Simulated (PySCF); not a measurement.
A compound of formula C20H21OP has these computed shifts in ppm, with the number of atoms in brackets (GIAO KT3/pcSseg-1, gas phase, PySCF SCF with an in-house response code, fitting set def2-universal-JFIT, grid level 2, non-relativistic, geometry: GFN2-xTB; 13C, 1H against isolated TMS; 17O against isolated H2O; 31P against isolated PH3).

1H: 8.89 (1), 8.11 (1), 7.86 (1), 7.72 (1), 7.65 (2), 7.48 (1), 7.43 (1), 7.33 (1), 7.32 (2), 7.30 (1), 1.45 (9)
13C: 130.7 (1), 126.6 (1), 126.1 (1), 125.7 (2), 125.7 (1), 125.6 (1), 125.3 (1), 123.9 (1), 121.9 (1), 121.9 (1), 121.0 (2), 120.1 (1), 119.6 (1), 116.9 (1), 41.1 (1), 25.7 (3)
17O: 101.5 (1)
31P: 287.1 (1)

Question: Which structure gave them?

Answer: CC(C)(C)[P@@](=O)(c1ccccc1)c1cccc2ccccc12 (tert-Butyl(1-naphthyl)phenylphosphine oxide). Other isomers were not compared.

Time and hardware: the KT3/pcSseg-1 NMR shielding run behind this (43 atoms in its input) took 2.1 min on one thread of Arm Neoverse N1, with a peak memory of 0.72 GiB. The host was shared with other jobs.
